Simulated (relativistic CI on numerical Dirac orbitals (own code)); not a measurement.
Level scheme of Md V

Method of calculation: Dirac-Coulomb-Breit CI, separate exchange-only KLI orbitals for each configuration, model QED, valence Slater integrals scaled by 0.85, P86 correlation energy added to each configuration (own radial code, finite nucleus).

Configurations in the expansion (outside the closed core [Xe] 4f14 5d10): 5f11 6s2 6p6, 5f10 6s2 6p6 6d, 5f13 6s2 6p4, 5f10 6s2 6p6 7s, 5f12 6s2 6p5, 5f11 6s2 6p5 6d, 5f10 6s2 6p6 5g, 5f10 6s2 6p6 7p, 5f11 6s2 6p5 6f, 5f10 6s2 6p6 6f, 5f13 6p6, 5f13 6s 6p5. Levels of other configurations are missing.

The lowest level is 5f11 6s2 6p6 4I°_15/2, with 89 % of that term; Hund's rules for 5f11 6s2 6p6 give 4I° with J = 15/2, in agreement.

| No. | Configuration | Term | J | E (eV) | % | Next component (%) | Landé g |
| --- | --- | --- | --- | --- | --- | --- | --- |
| 1 | 5f11 6s2 6p6 | 4I° | 15/2 | 0.0000 | 89 | 11 2K° | 1.184 |
| 2 | 5f11 6s2 6p6 | 2G° | 9/2 | 1.1962 | 42 | 36 4F° | 1.142 |
| 3 | 5f11 6s2 6p6 | 2H° | 11/2 | 1.4483 | 55 | 23 4G° | 1.105 |
| 4 | 5f11 6s2 6p6 | 2P° | 3/2 | 1.7725 | 36 | 29 2D° | 1.279 |
| 5 | 5f11 6s2 6p6 | 4I° | 13/2 | 1.8081 | 96 | 3 2K° | 1.101 |
| 6 | 5f11 6s2 6p6 | 4I° | 9/2 | 2.8037 | 33 | 32 4F° | 0.992 |
| 7 | 5f11 6s2 6p6 | 2D° | 5/2 | 2.8830 | 50 | 37 4F° | 1.125 |
| 8 | 5f11 6s2 6p6 | 4G° | 11/2 | 3.1269 | 48 | 47 4I° | 1.118 |
| 9 | 5f11 6s2 6p6 | 4F° | 7/2 | 3.2075 | 82 | 11 2G° | 1.195 |
| 10 | 5f11 6s2 6p6 | 4S° | 3/2 | 3.3387 | 46 | 27 4F° | 1.259 |
| 11 | 5f11 6s2 6p6 | 2G° | 7/2 | 3.5753 | 35 | 31 4G° | 1.027 |
| 12 | 5f11 6s2 6p6 | 2K° | 15/2 | 3.7194 | 76 | 14 2L° | 1.062 |
| 13 | 5f11 6s2 6p6 | 4G° | 9/2 | 3.8710 | 61 | 19 4F° | 1.166 |
| 14 | 5f11 6s2 6p6 | 2P° | 1/2 | 4.3369 | 85 | 13 4D° | 0.574 |
| 15 | 5f11 6s2 6p6 | 2D° | 5/2 | 4.3522 | 43 | 26 4D° | 1.172 |
| 16 | 5f11 6s2 6p6 | 2H° | 11/2 | 4.4234 | 50 | 33 4I° | 1.079 |
| 17 | 5f11 6s2 6p6 | 2K° | 13/2 | 4.6247 | 54 | 45 2I° | 0.998 |
| 18 | 5f11 6s2 6p6 | 4F° | 3/2 | 4.7993 | 32 | 22 2D° | 0.975 |
| 19 | 5f11 6s2 6p6 | 4I° | 9/2 | 4.8499 | 41 | 27 4G° | 0.980 |
| 20 | 5f11 6s2 6p6 | 4G° | 5/2 | 4.9521 | 47 | 20 2F° | 0.841 |
| 21 | 5f11 6s2 6p6 | 4D° | 7/2 | 5.0654 | 75 | 11 2G° | 1.327 |
| 22 | 5f11 6s2 6p6 | 2I° | 11/2 | 5.0697 | 56 | 33 2H° | 1.007 |
| 23 | 5f11 6s2 6p6 | 2L° | 17/2 | 5.3005 | 100 |  | 1.058 |
| 24 | 5f11 6s2 6p6 | 4G° | 7/2 | 5.7671 | 47 | 43 2G° | 0.970 |
| 25 | 5f11 6s2 6p6 | 2D° | 5/2 | 5.8157 | 45 | 30 4F° | 1.021 |
| 26 | 5f11 6s2 6p6 | 4D° | 3/2 | 6.0623 | 32 | 24 2P° | 1.111 |
| 27 | 5f11 6s2 6p6 | 2H° | 9/2 | 6.1436 | 80 | 18 2G° | 0.948 |
| 28 | 5f11 6s2 6p6 | 2I° | 13/2 | 6.2910 | 54 | 43 2K° | 1.015 |
| 29 | 5f11 6s2 6p6 | 2D° | 3/2 | 6.7997 | 40 | 21 4D° | 0.992 |
| 30 | 5f11 6s2 6p6 | 2H° | 9/2 | 7.0474 | 49 | 23 2G° | 0.951 |

Energies count from the lowest computed level; ° marks odd parity.

The mean weight of the leading LS term, summed over parents, in these 30 levels is 56 %, and that of the leading jj configuration (from the same eigenvectors) 83 %, so jj coupling describes them better and the LS labels are nominal.

At this charge configurations can still be misplaced by up to about 7 % of their energy. Levels and lines within the n = 5 or 6 shells can be off by up to 10 % or somewhat more, and those that change n by about 2 %, since core polarisation is missing. Levels that differ in their count of f electrons can be misplaced by several ten thousand cm⁻¹, since the correlation energy of f electrons is missing or only estimated; rates across such gaps can be off by orders of magnitude.

LS names give the leading component of a level, which can be under half, so a name can repeat, a term be missing and a line seem to break the LS rules.

Timing: the run behind this took 18 s of wall time on one thread (processor not recorded).
